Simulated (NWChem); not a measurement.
System: C2H4F2OSi; SMILES F[C@@H](C=O)[SiH2]F

```xyz
10

O     -0.9905    -2.2200     0.4064
C     -0.9309    -1.2164    -0.2458
C      0.3356    -0.4669    -0.5319
F      1.4418    -1.1516    -0.0930
Si     0.4029     1.2345     0.3395
F     -0.8461     2.1134    -0.2184
H     -1.8413    -0.7300    -0.6872
H      0.4003    -0.3048    -1.6265
H      0.2581     1.0528     1.8054
H      1.6773     1.9026    -0.0260
```
Atoms are numbered in this order, from 1.

Results from NWChem. Structure relaxed at the PBE0/def2-SVP level. Ions are spin-unrestricted doublets at the neutral geometry; other ion states weren't tried.

Question: Among these, which level gives the lowest value of “−ε(HOMO) (eV)”?
A. CAM-B3LYP/def2-SVP
B. M06-2X/def2-SVP
C. PBE/def2-SVP
D. B3LYP/def2-SVP

Answer: C, PBE/def2-SVP. Values: PBE/def2-SVP 5.99; B3LYP/def2-SVP 7.43; CAM-B3LYP/def2-SVP 9.14; M06-2X/def2-SVP 9.30
